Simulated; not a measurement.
At V, 81 electrons, occupied as [Hg] 6p1 (the NIST ground configuration). All-electron calculation, scalar-relativistic Kohn-Sham, r2SCAN, spin-polarised, spherical densities, finite nucleus; open shells are filled with parallel spins first (spin-orbit coupling, left out, can overturn this in heavy ions); meta-GGA in the generalised Kohn-Sham scheme; Fermi nuclear charge, rms radius 5.5391 fm. Program: a radial shooting solver on a logarithmic mesh with Libxc functionals.

Unscreened Slater integrals over Kohn-Sham orbitals (hartree). They are taken over the spin-up orbitals. Empty in this configuration: 7s.

integral      value
F0(6p,6p)   0.41580
F2(6p,6p)   0.23023
F0(6p,6s)   0.44766
G1(6p,6s)   0.28698
F0(6p,5d)   0.50192
F2(6p,5d)   0.17296
G1(6p,5d)  0.061439
G3(6p,5d)  0.055720
F0(6p,5p)   0.51641
F2(6p,5p)   0.14157
G0(6p,5p)  0.025521
G2(6p,5p)  0.035042
F0(6p,7s)   0.28641
G1(6p,7s)  0.034036
F0(6s,6s)   0.49305
F0(6s,5d)   0.57812
G2(6s,5d)   0.11360
F0(6s,5p)   0.59972
G1(6s,5p)  0.050884
F0(6s,7s)   0.29567
G0(6s,7s)  0.018478
F0(5d,5d)   0.81175
F2(5d,5d)   0.42872
F4(5d,5d)   0.28896
F0(5d,5p)   0.89068
F2(5d,5p)   0.45883
G1(5d,5p)   0.56557
G3(5d,5p)   0.35423
F0(5d,7s)   0.31552
G2(5d,7s)  0.019369
F0(5p,5p)    1.0037
F2(5p,5p)   0.54271
F0(5p,7s)   0.32129
G1(5p,7s)  0.011646
F0(7s,7s)   0.24119

Derived for the open shells (J is the average intra-shell exchange parameter used in DFT+U). 6p: J = F2/5 = 0.04605 hartree.

Run time: the calculation behind this needed 0.31 s of wall time on one thread (processor not recorded).
